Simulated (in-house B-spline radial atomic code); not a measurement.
Ionisation energies with and without relativity, with size and susceptibility from the Dirac run. Dirac energy differences include first-order Breit, QED and recoil terms. NIST's values go from ground level to ground level; the uncertainty of those that are theory runs from under 0.1 % in few-electron ions to several per cent in heavy many-electron ones. Computed with a radial B-spline atomic code at the basis-set limit: non-relativistic Hartree-Fock and Dirac-Hartree-Fock, averages of the configuration (point nuclei without relativity, finite nuclei with it).

For ions that NIST doesn't list, the configuration is carried over from the isoelectronic series.

```
 ion           configuration     configuration after  ionisation non-relativistic (eV)  ionisation Dirac Breit and QED (eV)  tabulated value (eV)    tabulated kind  radius at density 0.001 (bohr)  diamagnetic susceptibility (10⁻⁶ cm³/mol)
Ne3+            [He] 2s2 2p3            [He] 2s2 2p2                             93.30                                93.29                 97.19    semi-empirical                           2.155                                    -2.8975
Ar3+            [Ne] 3s2 3p3            [Ne] 3s2 3p2                             56.53                                56.53                 59.58    semi-empirical                           2.979                                    -9.6308
Kr3+       [Ar] 3d10 4s2 4p3       [Ar] 3d10 4s2 4p2                                 ?                                    ?                     ?          measured                               ?                                          ?
Xe3+       [Kr] 4d10 5s2 5p3       [Kr] 4d10 5s2 5p2                                 ?                                    ?                     ?          measured                               ?                                          ?
Rn3+  [Xe] 4f14 5d10 6s2 6p3  [Xe] 4f14 5d10 6s2 6p2                             38.03                                39.04                  36.9  tabulated theory                           3.802                                    -38.722
Og3+  [Rn] 5f14 6d10 7s2 7p3  [Rn] 5f14 6d10 7s2 7p2                             34.51                                37.35                     -                 -                           3.984                                    -51.951
```

Problem. Fill in the row of Kr3+.

Solution. ionisation non-relativistic (eV): 48.76; ionisation Dirac Breit and QED (eV): 48.87; tabulated value (eV): 50.85; radius at density 0.001 (bohr): 3.273; diamagnetic susceptibility (10⁻⁶ cm³/mol): -16.771.

Problem. Fill in the row of Xe3+.

Solution. ionisation non-relativistic (eV): 41.17; ionisation Dirac Breit and QED (eV): 41.46; tabulated value (eV): 42.2; radius at density 0.001 (bohr): 3.665; diamagnetic susceptibility (10⁻⁶ cm³/mol): -29.072.

Run times: 24 timed runs behind this took 0.02 to 2.2 s of wall time each (median 0.46 s), on one thread (processor not recorded).
